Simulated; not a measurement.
Md10+, 91 electrons, occupied as [Hg] 5f(5/2: 6, 7/2: 1) 6p(1/2: 2, 3/2: 2) (not the ground configuration).

All-electron calculation, Dirac Kohn-Sham, BLYP, spin-unpolarised, spherical densities, finite nucleus; Fermi nuclear charge, rms radius 5.89 fm (estimated from 0.836 A^(1/3) + 0.57 fm). Program: a radial shooting solver on a logarithmic mesh with Libxc functionals.

Energy parts (eV):
| part | energy |
|---|---|
| total | -973776.98 |
| kinetic | 1262764.06 |
| electron-nucleus | -2563436.72 |
| Hartree | 342309.06 |
| exchange-correlation | -15413.39 |

Orbitals (lengths in bohr, moments of r in powers of bohr; r(max) is where P^2 peaks; r(90%) holds 90 % of the orbital's charge):
orbital  occ.  eigenvalue (eV)    r(max)      <r^2>  r(90%)  small-component weight
1s1/2       2        -145949.7  0.006778  0.0001990  0.0221                1.59e-01
2s1/2       2        -28418.82   0.04183   0.002882  0.0777                3.82e-02
2p1/2       2        -27546.49   0.02891   0.001934  0.0665                3.85e-02
2p3/2       4        -21387.27   0.03909   0.003088  0.0819                3.12e-02
3s1/2       2        -7510.058    0.1188    0.01874   0.189                1.33e-02
3p1/2       2        -7100.044    0.1092    0.01663   0.181                1.33e-02
3p3/2       4        -5646.628    0.1292    0.02264   0.209                1.11e-02
3d3/2       4        -5000.834   0.09855    0.01678   0.186                1.10e-02
3d5/2       6        -4723.810    0.1037    0.01835   0.194                1.05e-02
4s1/2       2        -2139.404    0.2633    0.08525   0.393                5.00e-03
4p1/2       2        -1947.123    0.2582    0.08388   0.393                4.91e-03
4p3/2       4        -1550.421    0.2958     0.1093   0.447                4.07e-03
4d3/2       4        -1246.941    0.2823     0.1061   0.449                3.85e-03
4d5/2       6        -1176.899    0.2926     0.1138   0.464                3.66e-03
4f5/2       6        -777.1934    0.2435     0.1022   0.455                3.32e-03
4f7/2       8        -757.5941    0.2479     0.1057   0.462                3.24e-03
5s1/2       2        -625.2896    0.5337     0.3439   0.781                1.77e-03
5p1/2       2        -544.7789    0.5434     0.3642   0.808                1.67e-03
5p3/2       4        -439.4817    0.6168     0.4710   0.918                1.36e-03
5d3/2       4        -320.5477    0.6491     0.5534    1.01                1.15e-03
5d5/2       6        -304.5395    0.6712     0.5929    1.04                1.08e-03
5f5/2       6        -168.6470    0.7599     0.8934    1.32                7.24e-04
5f7/2       1        -165.6646    0.7727     0.9237    1.34                7.02e-04
6s1/2       2        -214.4540     1.071      1.399    1.57                5.36e-04
6p1/2       2        -186.2031     1.132      1.590    1.68                4.75e-04
6p3/2       2        -161.7059     1.284      2.025    1.89                3.86e-04

The highest occupied level is 6p3/2 at -161.71 eV. The electron density at the nucleus is 1.329e+07 e/bohr^3. The density falls to 0.001 e/bohr^3 at r = 2.58 bohr.

Cost: the run behind this took 0.2 s of wall time on one thread (processor not recorded).
